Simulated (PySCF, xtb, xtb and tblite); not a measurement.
Conformational energy of C₁₁H₉NS, SMILES C(=Cc1cccs1)c1cccnc1. Scanned: dihedral C1–C2–C3–S7; all other coordinates were relaxed at GFN2-xTB. Points at φ and −φ are mirror images. Heavy atoms are numbered in the order of the SMILES C(=Cc1cccs1)c1cccnc1, hydrogens after them in the order of the atoms that carry them; the mirror image has the same energies with the sign of each dihedral reversed.

Computed with: GFN2-xTB (xtb and tblite); RKS-B3LYP/LANL2DZ = PySCF 2.14.0 with restricted B3LYP/LANL2DZ, with its core potentials past Ne // GFN2-xTB; GFN1-xTB // GFN2-xTB (xtb).

Energies in eV, each method relative to its own lowest point.

```csv
φ / °,GFN2-xTB,RKS-B3LYP/LANL2DZ,GFN1-xTB
-150,0.079,0.087,0.074
-120,0.201,0.205,0.193
-90,0.298,0.297,0.283
-60,0.208,0.213,0.199
-30,0.059,0.063,0.056
0,0.000,0.000,0.000
30,0.059,0.063,0.056
60,0.208,0.213,0.199
90,0.298,0.297,0.283
120,0.201,0.205,0.193
150,0.079,0.087,0.074
180,0.037,0.049,0.033
```
